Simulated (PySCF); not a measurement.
Species: 4-formylbenzonitrile, C8H5NO.
Numbering: `[N:1]#[C:2][c:3]1[cH:4][cH:5][c:6]([CH:7]=[O:8])[cH:9][cH:10]1` (hydrogens: H11 on C4; H12 on C5; H13 on C7; H14 on C9; H15 on C10)

Structure optimised with GFN2-xTB, isolated species.

Q: List the bond lengths, angles and torsions at this level.

A: 
```tsv
bond	length (Å)	order
N1≡C2	1.146	triple
C2–C3	1.415	single
C3–C4, C3–C10	1.397	aromatic
C4–C5, C9–C10	1.379	aromatic
C5–C6, C6–C9	1.396	aromatic
C6–C7	1.472	single
C7=O8	1.203	double
C4–H11, C10–H15	1.080	single
C5–H12, C9–H14	1.080	single
C7–H13	1.108	single
```

Bonds in one row agree within 0.01 Å and their mean is given. Orders are formal, as drawn. A selection of angles:
```tsv
angle	degrees
N1–C2–C3	180.0
C2–C3–C4	119.8
C4–C3–C10	120.5
C3–C4–C5	119.5
C4–C5–C6	120.4
C5–C6–C7	119.6
C5–C6–C9	119.8
C7–C6–C9	120.6
C6–C7–O8	125.0
```

Torsions: C5–C6–C7–O8 0° (synperiplanar).

The 10 heavy atoms lie in one plane (0.001 Å rms). The 8 C–C bonds span 1.378 Å (C4–C5, aromatic) to 1.472 Å (C6–C7, drawn single), a spread of 0.094 Å. The 6-membered ring C3–C4–C5–C6–C9–C10 has internal angles of 119.5° to 120.5°; it is planar, 0.00 Å rms from its mean plane, widest ring torsion 0°. Of the pairs four or more bonds apart, O8···H12 is among the closest relative to their van der Waals radii: 2.55 Å, 94 % of the sum of Bondi's values.

Point group: Cs (every atom within 0.08 Å of its image). Not checked by GFN2-xTB frequencies. One conformer, not necessarily the lowest.

These are computed values.

Run time: the PBE0/pcSseg-1 NMR shielding run behind this (15 atoms in its input) needed 20 s of wall time on one thread (processor not recorded).
